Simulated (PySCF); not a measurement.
C$_{4}$H$_{11}$Ge (SMILES [CH2]C(C)[CH2][GeH3]), doublet, geometry from GFN2-xTB; PySCF with M06/3-21G.

This input is right and runs as meant.

The PySCF input:
```python
from pyscf import gto, scf, dft

mol = gto.M(
    atom='''
C    -2.64509331   -0.82276541   -0.81047347
C    -1.42095029   -0.01714804   -0.67035448
C    -1.68742994    1.30634504    0.03801803
C    -0.36712574   -0.84309364    0.10748349
Ge    1.38766062    0.04858949    0.28047059
H    -3.42863532   -0.74836609   -0.08099224
H    -2.68584290   -1.62846416   -1.51839678
H    -0.99803285    0.18557672   -1.66427522
H    -2.44732141    1.87474809   -0.49348440
H    -2.03392437    1.12874667    1.05412618
H    -0.77504129    1.90166158    0.08030528
H    -0.75677919   -1.07860124    1.09974964
H    -0.21655203   -1.79553859   -0.40591313
H     1.42513809    1.07730803    1.36588330
H     2.46336539   -0.94465778    0.59334479
H     1.77208197    0.73269508   -0.99344755
''',
    basis='3-21g',
    spin=1,
    verbose=4,
)

mf = dft.UKS(mol)
mf.xc = 'm06'
mf.kernel()
mf.analyze()
```

It converges to -2224.90463 Eh.

Edit:
```diff
 mf = dft.UKS(mol)
-mf.xc = 'm06'
+mf0 = mf
+mf = mf0.density_fit(auxbasis='def2-universal-jkfit')
+mf0.xc = 'm06'
 mf.kernel()
```

Task: What happens when this is run?

Result: xc was set on the first object after density_fit() had made a second one. The run ends without an error, but with the wrong result: -2220.37922 Eh against -2224.90463 Eh for the correct input (4.53 Eh). Signs: functional in use LDA,VWN in place of m06; <S^2> 0.75 in place of 0.76.

Edit:
```diff
 mf = dft.UKS(mol)
-mf.xc = 'm06'
+mf.functional = 'm06'
 mf.kernel()
```

Task: Predict the outcome of the edited job.

Result: The functional was set on a name that is no attribute, so the default LDA ran. The run ends without an error, but with the wrong result: -2220.37861 Eh against -2224.90463 Eh for the correct input (4.53 Eh). Signs: functional in use LDA,VWN in place of m06; <S^2> 0.75 in place of 0.76.

Edit:
```diff
 ''',
-    basis='3-21g',
+    basis='3-2g',
     spin=1,
```

Task: What happens when this is run?

Result: The basis name is misspelt as 3-2g. The program stops before any SCF cycle: `pyscf.lib.exceptions.BasisNotFoundError: 3-2g`.

Edit:
```diff
     basis='3-21g',
-    spin=1,
 )
```

Task: What happens when this is run?

Result: spin was left out for an open shell. The program stops before any SCF cycle: `RuntimeError: Electron number 67 and spin 0 are not consistent`.
